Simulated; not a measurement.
Th2+, configuration [Rn] 5f1 6d1 (the NIST ground configuration). Calculated with a radial shooting solver on a logarithmic mesh with Libxc functionals: Dirac Kohn-Sham, PBEsol, spin-unpolarised, spherical densities, finite nucleus; open shells fill j = l - 1/2 first; Fermi nuclear charge, rms radius 5.7848 fm.

Spin-orbit splittings of the eigenvalues, e(l+1/2) - e(l-1/2), with zeta = 2 splitting/(2l+1) and mean radii in bohr:

shell	occ.	splitting (eV)	zeta (eV)	<r> j=l-1/2	<r> j=l+1/2
2p	6	3431	2287	0.04747	0.05742
3p	6	785.7	523.8	0.1431	0.1610
3d	10	161.3	64.53	0.1390	0.1444
4p	6	202.6	135.0	0.3304	0.3665
4d	10	37.48	14.99	0.3644	0.3754
4f	14	9.555	2.730	0.3677	0.3732
5p	6	46.42	30.95	0.7292	0.8090
5d	10	6.790	2.716	0.9171	0.9461
5f	1	0.5971	0.1706	1.640	1.688
6p	6	7.529	5.019	1.741	1.966
6d	1	0.6021	0.2408	2.809	2.910

Run time: the run behind this took 0.22 s on one thread (processor not recorded).
